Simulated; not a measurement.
Pa3+, 88 electrons, occupied as [Rn] 5f1.75 7p0.25 (fractional occupations, a model configuration). Method: scalar-relativistic Kohn-Sham, exchange-only r2SCAN, spin-polarised, spherical densities, finite nucleus; open shells are filled with parallel spins first (spin-orbit coupling, left out, can overturn this in heavy ions); meta-GGA in the generalised Kohn-Sham scheme; Fermi nuclear charge, rms radius 5.6995 fm; computed with a radial shooting solver on a logarithmic mesh with Libxc functionals.

Local quantities along the radius. ELF = 1/(1 + alpha^2) is the electron localisation function; alpha = (tau - tau_W)/tau_unif compares the Pauli kinetic energy density with that of the uniform gas (summed over spins). tau is taken from the large components.

```
   r/bohr * ELF (the largest magnitude, 0.999, reaches the edge; | marks zero)
 0.001696 |                                                      *
 0.001991 |                                                      *
 0.002336 |                                                      *
 0.002742 |                                                      *
 0.003217 |                                                      *
 0.003776 |                                                      *
 0.004431 |                                                      *
 0.005199 |                                                      *
 0.006102 |                                                     *
  0.00716 |                                                    *
 0.008403 |                                                   *
 0.009861 |                                               *
  0.01157 |                                        *
  0.01358 |                               *
  0.01594 |                      *
   0.0187 |                  *
  0.02195 |                  *
  0.02575 |                        *
  0.03022 |                                *
  0.03547 |                                      *
  0.04162 |                                        *
  0.04884 |                                      *
  0.05731 |                              *
  0.06726 |                     *
  0.07893 |                  *
  0.09189 |                        *
   0.1078 |                                 *
   0.1265 |                                      *
   0.1485 |                                   *
   0.1743 |                       *
   0.2045 |               *
     0.24 |                      *
   0.2816 |                                   *
   0.3305 |                                       *
   0.3878 |                                  *
   0.4551 |                      *
   0.5341 |                *
   0.6268 |                        *
   0.7355 |                                  *
   0.8631 |                                 *
    1.013 |                         *
    1.189 |                   *
    1.395 |                       *
    1.637 |                                 *
    1.921 |                                     *
    2.254 |                                *
    2.645 |                 *
    3.104 |   *
    3.643 |*
    4.275 |*
    5.017 |  *
    5.887 |  *
    6.909 |*
    8.108 *
    9.514 *
```

On this mesh the ELF has minima near r = 0.019, 0.079, 0.20, 0.53, 1.2 bohr, which separate the shells, and maxima near 0.042 (0.74), 0.13 (0.71), 0.33 (0.72), 0.74 (0.64), 1.9 (0.68).

Time and hardware: the run behind this took 0.28 s of wall time on one thread (processor not recorded).
